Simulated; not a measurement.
Pu72+, 22 electrons, occupied as [Ar] 3d4 (the NIST ground configuration). Calculated with a radial shooting solver on a logarithmic mesh with Libxc functionals: Dirac Kohn-Sham, LDA (Slater exchange, Perdew-Wang correlation), spin-unpolarised, spherical densities, point nucleus; open shells fill j = l - 1/2 first.

Normalised radial functions P(r) = r R(r) (large component), r in bohr:

r	3s1/2	3d3/2
0.0008225	0.5578	0.0002
0.001021	0.6373	0.0004
0.001267	0.7237	0.0006
0.001572	0.8155	0.0009
0.001952	0.9101	0.0015
0.002403	0.9994	0.0024
0.002982	1.0840	0.0039
0.003701	1.1506	0.0064
0.004593	1.1861	0.0105
0.005701	1.1735	0.0174
0.007075	1.0925	0.0289
0.008781	0.9213	0.0480
0.0109	0.6405	0.0795
0.01353	0.2407	0.1307
0.01679	-0.2672	0.2126
0.02083	-0.8382	0.3401
0.02586	-1.3805	0.5320
0.03184	-1.7445	0.7958
0.03951	-1.7934	1.1648
0.04904	-1.3623	1.6253
0.06086	-0.4143	2.1362
0.07554	0.8890	2.6069
0.09375	2.1691	2.9023
0.1164	2.9565	2.8856
0.1444	2.9511	2.4957
0.1792	2.2468	1.8172
0.2224	1.2875	1.0690
0.2761	0.5334	0.4824
0.3426	0.1503	0.1565
0.4252	0.0266	0.0337

3s1/2: eigenvalue -10875.6 eV, 2 radial nodes at r = 0.0151, 0.0655 bohr, <r> = 0.137 bohr, 90 % of the charge inside 0.201 bohr. 3d3/2: eigenvalue -9044.2 eV, 0 radial nodes, <r> = 0.123 bohr, 90 % of the charge inside 0.189 bohr.

Cost: the run behind this took 0.05 s on one thread (processor not recorded).
